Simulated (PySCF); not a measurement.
A made-up structure of CHB$_{2}$F, singlet:

```
5
angstrom
B -0.3456 1.4382 -0.4185
C -0.0063 0.0254 -0.0130
B 0.3357 -1.3971 0.4048
F 0.6575 -2.7358 0.7974
H -0.6412 2.6693 -0.7706
```

It is relaxed with PBE-D4/def2-SVP and then PBE0-D4/def2-TZVP (PySCF 2.14 with density fitting (its default auxiliary sets; JK sets also for MP2 and CCSD(T))). Atoms count as bonded within 1.22 times the sum of their covalent radii (H–H: 0.88 Å). The end point is not checked to be a true minimum.

Does its bonding change? (Judge from chemistry; the calculation decides.)

Computed: No: no bond forms or breaks.

Where it ends: The first stage lowers the energy by 1.46 eV in 12 steps. It ends as CHB₂F ([BH][C][B][F]):
B1  (-0.314, 1.297, -0.378)
C2  (-0.001, 0.034, -0.030)
B3  (0.316, -1.239, 0.321)
F4  (0.614, -2.438, 0.650)
H5  (-0.586, 2.398, -0.681)
(Å)

Labels in which every atom is bracketed show which atoms are joined, not bond orders.

For scale, one of the runs: PBE0-D4/def2-TZVP relaxation, 130 basis functions, launched by `OMP_NUM_THREADS=2 python run.py`. The run took 31 s on 2 CPU threads of an Arm Neoverse V1 (shared host), with 1.2 GiB of host memory at its peak.
